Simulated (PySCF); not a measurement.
**Correlation energy of Sb (antimony, neutral)**

[Kr] 4d10 5s1 5p3 5d1, high-spin 6D determinant (an excited configuration). Calculation: PySCF 2.14, in aug-cc-pVTZ-DK3; the spin-free X2C one-electron Hamiltonian (Gaussian nucleus). Frozen: [Kr] 4d10; 5 electrons correlated.

```csv
level,correlation energy (mhartree)
CCSD,-28.72
(T),-0.45
CCSD(T),-29.17
```

Diagnostics: T1 = 0.0034, D1 = 0.0051, largest double amplitude 0.027.

The outer electron is Rydberg-like, and this basis confines it to a smaller radius and binds it less than a complete one would.

Cost of the coupled-cluster step: of the order of 2.2 core-seconds, for 5 correlated electrons.
